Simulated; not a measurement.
Reaction (redistribution): `C[C@H]1[O][Ge@@H]1[F]` + `O[SiH]1C=N1` → `C[C@@H]1[O][Ge@@H]1[OH]` + `F[SiH]1C=N1`

Gas-phase electronic energies from the program, PBE0-D4/def2-TZVP geometries. CBS: MP2 limit from def2 TZ/QZ plus the TZ coupled-cluster correction, frozen cores. Functionals use def2-TZVPP. B3LYP here is the variant with VWN-RPA as its local correlation; programs differ in this. For Ge outer-core shells are correlated without core-valence functions, which leaves a few kJ/mol of doubt a bond. Scalar relativity is left out up to krypton. One conformer a species, not always the lowest.

```
             level  ΔE (kcal/mol)  difference from CCSD(T)/CBS
         r2SCAN-D4           -1.3                          1.2
           PBE0-D4           -1.4                          1.1
          B3LYP-D4           -1.3                          1.2
           ωB97X-V           -1.7                          0.8
           ωB97M-V           -1.6                          0.9
            B2PLYP           -1.6                          0.9
            r2SCAN           -1.3                          1.2
              PBE0           -1.3                          1.2
             B3LYP           -1.1                          1.4
SCS-MP2/def2-TZVPP           -2.4                          0.1
   CCSD/def2-TZVPP           -2.4                          0.1
     HF/def2-QZVPP           -1.3                          1.2
    MP2/def2-QZVPP           -2.6                         -0.1
SCS-MP2/def2-QZVPP           -2.3                          0.2
      HF/CBS(def2)           -1.3                          1.2
    CCSD/CBS(def2)           -2.5                          0.0
       CCSD(T)/CBS           -2.5                            0
```

Largest T1 diagnostic among the species: 0.014.

In def2-TZVPP, CCSD(T) changes the Hartree–Fock value by −0.9 kcal/mol (the triples alone add −0.0 kcal/mol) and MP2 changes it by −1.1 kcal/mol.

CCSD(T)/CBS has its own doubt, a few kJ/mol and more with outer-core shells, so smaller differences from it don't rank the levels.

Wall times of runs on species here (6 to 11 atoms): PBE0-D4/def2-TZVPP single point (4 runs), 1.9 to 3.1 s each; r2SCAN-D4/def2-TZVPP single point (4 runs), 3.9 to 4.7 s each; wB97X-V/def2-TZVPP single point (4 runs), 6.5 to 8 s each; wB97M-V/def2-TZVPP single point (4 runs), 8 to 12 s each; PBE0-D4/def2-TZVP relaxation (4 runs), 20 to 81 s each; CCSD(T)/def2-TZVPP single point (4 runs), 30 s to 4.5 min each. They ran on 2 to 4 threads of Arm Neoverse V1 or Arm Neoverse V2. The hosts were shared with other jobs. The program was a development build.
